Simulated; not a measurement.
Reactions of C$_{2}$H$_{6}$FNO, SMILES `COC(N)F`.

Gas-phase electronic energies from the program, PBE0-D4/def2-TZVP geometries. CCSD(T)/CBS is the MP2 limit (def2-TZVPP, def2-QZVPP) plus CCSD(T) − MP2 in def2-TZVPP, frozen cores. This one scheme is used for every species, atoms too. For atomizations the MP2-based limit and the directly extrapolated one differ by several kJ/mol either way, and by 10 to 25 for some Ge, Se and Sn compounds, so smaller differences from it don't rank the levels. Open shells (•) are unrestricted, without spin–orbit coupling. Spin–orbit coupling would lower the free atoms: a little for C, F, O. For Se outer-core shells are correlated without core-valence functions, so the limit isn't a true one: a few kJ/mol of doubt a bond, and 10 to 20 or more in all where bonds break to atoms. Scalar relativity is left out up to krypton. Each species was taken in one conformer, which may not be the lowest.

(1) Order these by ΔE at CCSD(T)/CBS, lowest first. (Best estimate.)
A. `COC(N)F` + H₂O → `COC(N)O` + H–F
B. `COC(N)F` → `[CH]F` + `CON`
C. `COC(N)F` → 2 C• + F• + 6 H• + N• + O•
D. `COC(N)F` + H₂ → `COCN` + H–F
E. `COC(N)F` + H₂Se → `COC(F)[SeH]` + NH₃

Largest T1 diagnostic: 0.018, for `[CH]F`.

## Answers

(1) D (-46.5 kJ/mol), A (+9.3 kJ/mol), E (+28.4 kJ/mol), B (+565.3 kJ/mol), C (+4155.0 kJ/mol).

Wall-clock times of runs on species here (2 to 12 atoms): PBE0-D4/def2-TZVPP single point (11 runs), 0.05 to 3.7 s each on 2 to 4 threads; MP2/def2-QZVPP single point (3 runs), 16 to 34 s each on 4 threads. They ran on various AMD EPYC, Arm Neoverse and Intel Xeon processors (where recorded). Some hosts were shared, and the program was a development build.
